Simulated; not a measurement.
Input (PBE0/def2-SVP):

Input:
```yaml
crystal:
  periodic: [false, false, false]
  atoms:
    - {symbol: Se, position_ang: [-0.00001182, 0.05762557, 0.00169855]}
    - {symbol: H, position_ang: [-1.06697200, -0.97993617, -0.02607717]}
    - {symbol: H, position_ang: [1.06737402, -0.97933327, -0.03167343]}
basis:
  gaussian:
    orbitals: def2-SVP
hamiltonian:
  xc: {name: PBE0}
total_charge: 1
magnetization: {spin_polarized: true, initial_magnetization: 1}
```

Output:

```
Functional definition: PBE0
integrals: 0.01 GiB planned
411 factors; integrals over basis functions are off by at most 1.1e-3 eV
mean field: 0.13 GiB planned
mean field evaluation 1: about -65356.1663 eV, gradient 7.8e0 eV
mean field evaluation 2: about -65356.3891 eV, gradient 6.8e0 eV
mean field evaluation 4: about -65356.5089 eV, gradient 7.3e-1 eV
mean field evaluation 8: about -65356.5374 eV, gradient 1.7e-2 eV
mean field evaluation 16: about -65356.5374 eV, gradient 6.5e-5 eV
mean field -65356.53742016 eV, -2401.8084499386 hartree, gradient 6.5e-5 eV, S^2 0.753992; 0 other end points of the search recorded, 0 dependent functions left out
reference -65356.53743685 eV, -2401.8084505522 hartree; 18, 17 occupied and 24, 25 virtual orbitals, 411 factors
Total energy: -65356.53743685 eV, -2401.8084505522 hartree
```
